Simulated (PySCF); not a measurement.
C$_{6}$H$_{13}$Te, charge +1, singlet, geometry from GFN2-xTB (a state made from the parent by changing its charge) (all electrons, no relativity). Base run: PBE/3-21G (PySCF).

Geometry (Å):
```xyz
20

C      2.8858    -0.1764    -0.3210
C      1.4761    -0.5940    -0.2952
C      1.1830    -1.9928    -0.6315
Te     0.1151     0.8157     0.2404
C     -1.8769    -0.1912     0.1181
C     -2.2742    -0.4562    -1.3214
C     -1.9630    -1.4077     1.0188
H      3.2545    -0.2095    -1.3511
H      3.0428     0.8287     0.0696
H      3.5038    -0.8879     0.2319
H      0.2149    -2.1210    -1.1100
H      1.1655    -2.5803     0.2926
H      1.9655    -2.4198    -1.2577
H     -2.5028     0.6083     0.5263
H     -2.2145     0.4478    -1.9251
H     -1.6654    -1.2285    -1.7862
H     -3.3078    -0.7988    -1.3368
H     -3.0064    -1.7132     1.0822
H     -1.3972    -2.2499     0.6301
H     -1.6226    -1.1841     2.0286
```
Charge +1, spin multiplicity 1.
All else is at PySCF's defaults.

Variants of this job, named by their change:

```
change                                                                                   basis functions       E (Eh)  HOMO (eV)  HOMO-LUMO gap (eV)                outcome
---------------------------------------------------------------------------------------  ---------------  -----------  ---------  ------------------  ---------------------
base                                                                                                 111  -6819.35442     -10.94                2.82              converged
basis = x2c-SVPall; relativity = spin-free X2C                                                       185  -7028.48379     -10.96                2.73              converged
basis = jorge-DZP-DKH; relativity = none                                                             203  -6780.35436     -11.12                2.80              converged
basis = ANO-RCC-VDZP; relativity = spin-free X2C; nucleus = Gaussian (with nucmod='G')                 -            -          -                   -  cut at the time limit
basis = ANO-RCC-VDZP; relativity = spin-free X2C                                                       -            -          -                   -  cut at the time limit
basis = jorge-DZP-DKH; relativity = spin-free X2C; nucleus = Gaussian (with nucmod='G')              203  -7023.68364     -10.98                2.77              converged
basis = x2c-SVPall; relativity = none                                                                185  -6678.44056     -11.56                2.84              converged
basis = x2c-SVPall; relativity = spin-free X2C; nucleus = Gaussian (with nucmod='G')                 185  -7028.32093     -10.96                2.73              converged
basis = jorge-DZP-DKH; relativity = spin-free X2C                                                    203  -7023.86770     -10.98                2.77              converged
basis = ANO-RCC-VDZP; relativity = none                                                                -            -          -                   -  cut at the time limit
```

Totals shift with the method and basis; they matter in differences.

Basis sets contracted for a relativistic Hamiltonian are a mismatch without it, so the rows without relativity aren't non-relativistic limits. No row has spin-orbit coupling; sets with core potentials leave out the core electrons.
